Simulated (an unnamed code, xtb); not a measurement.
Stretching the C4–H7 bond in C2H6Zn (SMILES C[CH2][ZnH]) (multiplicity 1 held, fragments rigid). Energies count from the point at 1.092 Å.
Geometry at that point (charge 0, multiplicity 1):
```xyz
9

Zn    -0.104     0.148     0.834
H     -0.345     0.864     2.185
C      0.202    -0.760    -0.885
C      0.184     0.151    -2.121
H     -0.555    -1.544    -0.987
H      1.162    -1.283    -0.819
H      0.954     0.925    -2.068
H     -0.775     0.662    -2.237
H      0.360    -0.413    -3.043
```

| level | energy at R = 3.496 Å (eV) | cost |
|---|---|---|
| GFN2-xTB | 5.408 | - |
| R-HF/def2-SVP | 7.803 | - |
| U-HF/def2-SVP | 3.798 | - |
| R-MP2/def2-SVP | 6.459 | - |
| R-SCS-MP2/def2-SVP | 6.198 | - |
| R-CCSD/def2-SVP | 5.277 | - |
| U-CCSD/def2-SVP | 4.740 | - |
| R-CCSD(T)/def2-SVP | 4.004 | - |
| U-CCSD(T)/def2-SVP | 4.763 | - |
| CASSCF(2,2)/def2-SVP | 4.280 | - |
| SC-NEVPT2 on CASSCF(2,2)/def2-SVP | 4.676 | ×1 |
| FIC-NEVPT4(SD) on CASSCF(2,2)/def2-SVP | 4.721 | ×1 |
| FIC-MRCISD on CASSCF(2,2)/def2-SVP | 4.656 | - |
| FIC-MRCISD+Q on CASSCF(2,2)/def2-SVP | 4.725 | ×2 |

The rows run from 3.798 (U-HF/def2-SVP) to 7.803 eV (R-HF/def2-SVP). In def2-SVP the value moves R-HF 7.803, R-MP2 6.459, R-CCSD 5.277, R-CCSD(T) 4.004, a shift of -3.798 from R-HF to R-CCSD(T). At this length restricted coupled cluster breaks down: R-CCSD ends too high and R-CCSD(T) falls too low beside the unrestricted coupled-cluster, NEVPT and MRCI rows (4.656 to 4.763 eV), which is a failure of the method and not the bond's true energy.

Restricted levels (R-, RO-) in cc, def2 and unpolarised 6-31G sets keep to the state of the molecule at rest. U- levels take the lowest unrestricted solution at each point, which mixes spins at long bonds. Active spaces are followed from a long bond inwards. Levels need not reach the same state.

Correlated levels freeze the cores.

Doubts at one or more of the structures used: a restricted determinant that unrestricted orbitals would lower (R-HF/def2-SVP, R-MP2/def2-SVP, R-SCS-MP2/def2-SVP, R-CCSD/def2-SVP, R-CCSD(T)/def2-SVP); a spin-contaminated determinant (U-HF/def2-SVP, U-CCSD/def2-SVP, U-CCSD(T)/def2-SVP); other coupled-cluster roots lie near (R-CCSD/def2-SVP, R-CCSD(T)/def2-SVP); T1 above 0.05 (R-CCSD/def2-SVP, R-CCSD(T)/def2-SVP).

Codes used: unnamed code (Gaussian orbitals); xtb for the GFN methods. Values without a source in brackets are computed. The GFN methods have no spin term and hold the electronic entropy of 300 K.

Costs are rough ratios of core time to SC-NEVPT2 on CASSCF(2,2)/def2-SVP (about 6 s over the structures, on one shared machine); a dash marks a level with no comparable run of its own.

The unnamed code is a program for electronic structure.
